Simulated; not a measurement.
The nuclear charge of the rutherfordium ion Rf+ is varied continuously with 103 electrons held in [Rn] 5f14 6d1 7s2. All-electron calculation, Dirac Kohn-Sham, PBE, spin-unpolarised, spherical densities, point nucleus; open shells are shared between the two j in proportion to 2j + 1. Program: a radial shooting solver on a logarithmic mesh with Libxc functionals. By the Hellmann-Feynman theorem dE/dZ = E(electron-nucleus)/Z, the electronic potential at the nucleus.

| Z | E (hartree) | E(electron-nucleus)/Z (hartree) | HOMO | e(HOMO) (eV) | <r> HOMO (bohr) |
|---|---|---|---|---|---|
| 103.5 | -38279.6219 | -993.230 | 6d5/2 | -4.635 | 2.852 |
| 104 | -38778.7420 | -1003.27 | 6d5/2 | -8.945 | 2.532 |
| 104.5 | -39282.9115 | -1013.43 | 6d5/2 | -13.816 | 2.327 |
| 105 | -39792.1934 | -1023.72 | 6d5/2 | -19.151 | 2.178 |

The central difference of E at Z = 104 is -1003.290 hartree, to compare with the third column; the second derivative is -20.2 hartree.

Timing: 4 timed runs behind this needed 0.26 to 0.27 s of wall time each, on one thread (processor not recorded).
